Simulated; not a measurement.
The numbers below are computed, except where a source is named.
Rf3+, 101 electrons, occupied as [Rn] 5f14 7p1 (not the ground configuration).

Code: a radial shooting solver on a logarithmic mesh with Libxc functionals. Model: Dirac Kohn-Sham, LDA (Slater exchange, Perdew-Wang correlation), spin-unpolarised, spherical densities, finite nucleus; open shells fill j = l - 1/2 first; Fermi nuclear charge, rms radius 5.95 fm (estimated from 0.836 A^(1/3) + 0.57 fm).

Energy parts (Ry):
| part | energy |
|---|---|
| total | -77385.0868 |
| kinetic | 102611.3859 |
| electron-nucleus | -206903.6062 |
| Hartree | 28079.2690 |
| exchange-correlation | -1172.1354 |

Orbitals (lengths in bohr, moments of r in powers of bohr):
| orbital | occ. | eigenvalue (Ry) | <r^2> | <1/r> |
|---|---|---|---|---|
| 1s1/2 | 2 | -11542.19 | 0.0001816 | 155.6 |
| 2s1/2 | 2 | -2266.297 | 0.002616 | 40.65 |
| 2p1/2 | 2 | -2200.127 | 0.001737 | 40.85 |
| 2p3/2 | 4 | -1672.114 | 0.002888 | 26.31 |
| 3s1/2 | 2 | -595.1945 | 0.01707 | 14.52 |
| 3p1/2 | 2 | -563.6810 | 0.01507 | 14.48 |
| 3p3/2 | 4 | -438.2115 | 0.02106 | 10.61 |
| 3d3/2 | 4 | -388.5157 | 0.01555 | 10.51 |
| 3d5/2 | 6 | -365.1875 | 0.01710 | 9.847 |
| 4s1/2 | 2 | -163.6499 | 0.07737 | 6.220 |
| 4p1/2 | 2 | -148.6856 | 0.07577 | 6.126 |
| 4p3/2 | 4 | -114.0139 | 0.1009 | 4.798 |
| 4d3/2 | 4 | -90.43275 | 0.09721 | 4.631 |
| 4d5/2 | 6 | -84.43198 | 0.1046 | 4.394 |
| 4f5/2 | 6 | -53.33463 | 0.09263 | 4.168 |
| 4f7/2 | 8 | -51.62902 | 0.09599 | 4.079 |
| 5s1/2 | 2 | -40.42689 | 0.3094 | 2.850 |
| 5p1/2 | 2 | -34.04796 | 0.3262 | 2.742 |
| 5p3/2 | 4 | -24.69858 | 0.4351 | 2.225 |
| 5d3/2 | 4 | -15.37167 | 0.5146 | 2.009 |
| 5d5/2 | 6 | -14.00729 | 0.5580 | 1.910 |
| 5f5/2 | 6 | -3.56146 | 1.017 | 1.433 |
| 5f7/2 | 8 | -3.33983 | 1.082 | 1.390 |
| 6s1/2 | 2 | -7.81941 | 1.453 | 1.195 |
| 6p1/2 | 2 | -5.81852 | 1.753 | 1.076 |
| 6p3/2 | 4 | -4.26815 | 2.532 | 0.8602 |
| 7p1/2 | 1 | -1.66766 | 10.54 | 0.4117 |
| 7p3/2 | 0 | -1.41995 | 13.89 | 0.3563 |

The highest occupied level is 7p1/2 at -22.690 eV. The electron density at the nucleus is 1.711e+07 e/bohr^3. The density falls to 0.001 e/bohr^3 at r = 4.07 bohr. Summed over all electrons, <r^2> = 53.64 bohr^2, which gives a Langevin (diamagnetic) susceptibility term of -42.5 x 10^-6 cm^3/mol.

Time and hardware: the calculation behind this needed 0.23 s of wall time on one thread (processor not recorded).
